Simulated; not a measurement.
Nb V, 37 electrons, occupied as [Kr] 4d1.

Calculated with a radial shooting solver on a logarithmic mesh with Libxc functionals: Dirac Kohn-Sham, LDA (Slater exchange, Perdew-Wang correlation), spin-unpolarised, spherical densities, point nucleus; open shells fill j = l - 1/2 first.

Energy parts (hartree):
| part | energy |
|---|---|
| total | -3812.99216 |
| kinetic | 3946.11477 |
| electron-nucleus | -9149.34008 |
| Hartree | 1503.58688 |
| exchange-correlation | -113.35373 |

Orbitals (lengths in bohr, moments of r in powers of bohr):
orbital	occ.	eigenvalue (hartree)	<1/r>
1s1/2	2	-691.6257	42.35
2s1/2	2	-98.24740	9.613
2p1/2	2	-90.36949	9.596
2p3/2	4	-86.85604	9.159
3s1/2	2	-17.80552	3.271
3p1/2	2	-14.83850	3.172
3p3/2	4	-14.26804	3.066
3d3/2	4	-9.00970	2.873
3d5/2	6	-8.90329	2.846
4s1/2	2	-3.80165	1.204
4p1/2	2	-2.95473	1.094
4p3/2	4	-2.86971	1.066
4d3/2	1	-1.60691	0.8176
4d5/2	0	-1.59691	0.8120
5s1/2	0	-1.29021	0.5131
5p1/2	0	-1.05419	0.4588
5p3/2	0	-1.03613	0.4510
5d3/2	0	-0.69179	0.3536
5d5/2	0	-0.68934	0.3522
4f5/2	0	-0.65715	0.3992
4f7/2	0	-0.65701	0.3989

The highest occupied level is 4d3/2 at -43.726 eV. Summed over all electrons, <r^2> = 20.87 bohr^2, which gives a Langevin (diamagnetic) susceptibility term of -16.5 x 10^-6 cm^3/mol.

The run behind this took 0.18 s of wall time on one thread of Arm Neoverse N1. The host was shared with other jobs.
